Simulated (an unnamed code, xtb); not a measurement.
One start, two levels: C3H10Ga2 (intended: SMILES CC[CH]([GaH2])[GaH2]), force-field geometry of the drawing.

```xyz
15

C     -1.6287    -0.2245     0.9812
C     -0.5604     0.5983     0.3507
C      0.2264    -0.1363    -0.7056
Ga     1.0955    -1.7348     0.1656
Ga     1.5987     1.0674    -1.4656
H     -1.9048     0.2663     1.9532
H     -1.3072    -1.2566     1.2551
H     -2.5519    -0.2248     0.3385
H     -1.0417     1.4716    -0.1305
H      0.1798     0.9501     1.0944
H     -0.4551    -0.5346    -1.5002
H      0.4991    -2.2294     1.5656
H      2.6172    -1.9277     0.0340
H      1.7539     2.5597    -0.8196
H      1.4790     1.3554    -3.1169
```
Charge 0, spin multiplicity 1.

With GFN2-xTB as run in xtb the first stationary point (minimum) lies 76.0 kJ/mol below the start; the intended bonds are there; point group C1.

### Question
What does B3LYP (VWN5)/def2-TZVP, restricted (unnamed code) give from the same start?

### Answer
The same connectivity: the first stationary point (minimum) lies 124.0 kJ/mol below the start; the intended bonds are there; point group C1.
Bonds (Å): C1–C2 1.530, C1–H6 1.093, C1–H7 1.095, C1–H8 1.093, C2–C3 1.541, C2–H9 1.096, C2–H10 1.094, C3–Ga4 1.985, C3–Ga5 1.989, C3–H11 1.100, Ga4–H12 1.578, Ga4–H13 1.575, Ga5–H14 1.576, Ga5–H15 1.575; angles (°): C2–C1–H6 111.5, C2–C1–H7 111.2, C2–C1–H8 111.0, H6–C1–H7 107.5, H6–C1–H8 107.8, H7–C1–H8 107.6, C1–C2–C3 113.6, C1–C2–H9 108.2, C1–C2–H10 109.0, C3–C2–H9 110.7, C3–C2–H10 109.6, H9–C2–H10 105.4, C2–C3–Ga4 114.8, C2–C3–Ga5 114.1 (the first ones only). The multiplicity was held at 1; other spin states were not compared, and one may lie lower. Bonds are judged by distance (1.2 times the sum of covalent radii, 1.32 for bridging hydrogen, 1.5 where pieces are held stiffly; atoms across a flat four-ring of two O, N, S or halogen bridges, and doubly bridged s-block atoms, are not joined).
